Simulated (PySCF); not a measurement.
Mapped SMILES: `[CH2:1]=[CH:2][CH2:3][CH2:4][S:5][SiH3:6]`. Each H is labelled by its parent atom. Ha(C1) is cis to C3; Hb(C1) is trans to C3.

Geometry: PBE0-D3(BJ)/def2-SVP; GIAO absolute shieldings from PySCF 2.14, gas phase, non-relativistic, averaged over equivalent atoms.

At PBE0/STO-3G (48 basis functions, 4.4 s wall time on 1 thread of an Arm Neoverse V1, shared host):
| atoms | σ (ppm) |
| --- | --- |
| C2 | 121.3 |
| C1 | 130.6 |
| C4 | 203.0 |
| C3 | 204.6 |
| S5 | 844.4 |
| Si6 | 567.1 |
| H(C2) | 27.14 |
| Hb(C1) | 27.45 |
| Ha(C1) | 27.76 |
| H(Si6) | 30.75 |
| H(C3) | 31.31 |
| H(C4) | 31.59 |

What do these become at B97-D/pcSseg-1?

Answers


```json
{"atoms": "C2", "σ at B97-D/pcSseg-1": "38.7", "change": "-82.6"}
{"atoms": "C1", "σ at B97-D/pcSseg-1": "66.0", "change": "-64.6"}
{"atoms": "C4", "σ at B97-D/pcSseg-1": "145.9", "change": "-57.1"}
{"atoms": "C3", "σ at B97-D/pcSseg-1": "139.9", "change": "-64.7"}
{"atoms": "S5", "σ at B97-D/pcSseg-1": "642.9", "change": "-201.5"}
{"atoms": "Si6", "σ at B97-D/pcSseg-1": "395.1", "change": "-172.0"}
{"atoms": "H(C2)", "σ at B97-D/pcSseg-1": "25.29", "change": "-1.85"}
{"atoms": "Hb(C1)", "σ at B97-D/pcSseg-1": "26.26", "change": "-1.19"}
{"atoms": "Ha(C1)", "σ at B97-D/pcSseg-1": "26.40", "change": "-1.36"}
{"atoms": "H(Si6)", "σ at B97-D/pcSseg-1": "26.86", "change": "-3.89"}
{"atoms": "H(C3)", "σ at B97-D/pcSseg-1": "29.09", "change": "-2.22"}
{"atoms": "H(C4)", "σ at B97-D/pcSseg-1": "28.82", "change": "-2.77"}
```

The largest change is at S5 (sulfur bonded to C, Si). Cost: 166 basis functions, 27 s wall time on 1 thread of an Arm Neoverse V1, shared host. The order of the carbon signals changes between the two levels.
